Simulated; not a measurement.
Reactions of `OBS[SiH3]`.

Program: an electronic-structure code. Geometries: PBE0-D4/def2-TZVP. ΔE: electronic, gas phase. CCSD(T)/CBS adds triple-zeta CCSD(T) − MP2 to the extrapolated MP2 energy (def2 sets, frozen cores). This one scheme is used for every species. Double bonds are as drawn, so ΔE can hold a change between cis and trans. DFT in def2-TZVPP. def2 core potentials past Kr. For Ge, Sb outer-core shells are correlated without core-valence functions, which leaves a few kJ/mol of doubt a bond. Scalar relativity is left out up to krypton. Each species was taken in one conformer, which may not be the lowest.

| reaction | r2SCAN-D4 (kJ/mol) | PBE-D4 (kJ/mol) | B2PLYP (kJ/mol) | CCSD(T)/CBS(def2) (kJ/mol) |
| --- | --- | --- | --- | --- |
| `OBS[SiH3]` + `CNC` → `CN(C)[SiH3]` + `OBS` | 11 | 16 | 5 | 7 |
| `OBS[SiH3]` + `[NH2][SbH2]` → `[SiH3][NH][SbH2]` + `OBS` | -1 | 6 | -8 | -7 |
| `OBS[SiH3]` + `OCS` → `OBSCO` + `[SiH3]S` | -18 | -16 | -18 | -16 |
| `OBS[SiH3]` + `OC(O)O` → `OC(O)O[SiH3]` + `OBS` | -31 | -20 | -39 | -34 |
| `OBS[SiH3]` + CH₃NH₂ → `CNBO` + `[SiH3]S` | -52 | -47 | -58 | -54 |
| `OBS[SiH3]` + `O[CH2][GeH3]` → `O[BH][GeH2][CH2]O` + `[SiH3]S` | 88 | 84 | 84 | 81 |
| `OBS[SiH3]` + H₂S → `OBS` + `[SiH3]S` | -4 | -2 | -6 | -3 |
| `OBS[SiH3]` + `N=C[O][AlH2]` → `[AlH2][O]/C=N\[SiH3]` + `OBS` | 7 | 13 | 1 | 7 |
| `OBS[SiH3]` + `OCO` → `OBOCO` + `[SiH3]S` | -57 | -48 | -64 | -59 |
| `OBS[SiH3]` + `C/C=N/C` → `C/N=C(\C)[SiH3]` + `OBS` | 80 | 79 | 79 | 77 |

Largest T1 diagnostic: 0.015, for `N=C[O][AlH2]`.

Wall-clock times of runs on species here (3 to 14 atoms): PBE-D4/def2-TZVPP single point (22 runs), 0.2 to 4.9 s each; r2SCAN-D4/def2-TZVPP single point (22 runs), 0.45 to 8.5 s each; PBE0-D4/def2-TZVP relaxation (22 runs), 0.6 s to 1.9 min each; PBE0-D4/def2-TZVP vibrational analysis (15 runs), 2.9 s to 2.7 min each. They ran on 2 to 4 threads of various AMD EPYC, Arm Neoverse and Intel Xeon processors (where recorded). Some hosts were shared, so the times are rough. The program was a development build.
